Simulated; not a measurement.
Reactions of `BC(C)(C)C`.

Isolated molecules relaxed with PBE0-D4/def2-TZVP; ΔE leaves out vibrations. CBS: MP2 limit from def2 TZ/QZ plus the TZ coupled-cluster correction, frozen cores. This one scheme is used for every species, atoms too. Open shells (•) are unrestricted, without spin–orbit coupling. Spin–orbit coupling would lower the free atoms: a little for B, C. One conformer a species, not always the lowest.

(1) Order these by ΔE at CCSD(T)/CBS, lowest first. (Estimate.)
A. `BC(C)(C)C` + `O=CO` → `CC(C)(C)OC=O` + BH₃
B. `BC(C)(C)C` + `N[SiH2][SiH3]` → `BN[SiH2][SiH3]` + `CC(C)C`
C. `BC(C)(C)C` → `BC(C)C` + `[CH2]` (triplet)
D. `BC(C)(C)C` + `FC1C=C1` → `BC1=CC1F` + `CC(C)C`
E. `BC(C)(C)C` + H₂ → `BC(C)C` + CH₄
F. `BC(C)(C)C` + `[OH][Al]([F])[Cl]` → `C[O][Al]([F])[Cl]` + `BC(C)C`
G. `BC(C)(C)C` → B• + 4 C• + 11 H•

Largest T1 diagnostic: 0.016, for `O=CO`.

Results:

(1) B (-35.8 kcal/mol), E (-15.1 kcal/mol), D (-11.7 kcal/mol), A (+12.2 kcal/mol), F (+15.7 kcal/mol), C (+105.2 kcal/mol), G (+1468.4 kcal/mol).

Wall-clock times of runs on species here: PBE0-D4/def2-TZVP vibrational analysis (13 runs), 0.15 s to 5.3 min each. They ran on 2 to 4 threads of various AMD EPYC, Arm Neoverse and Intel Xeon processors (where recorded). Some shared hosts; development build.
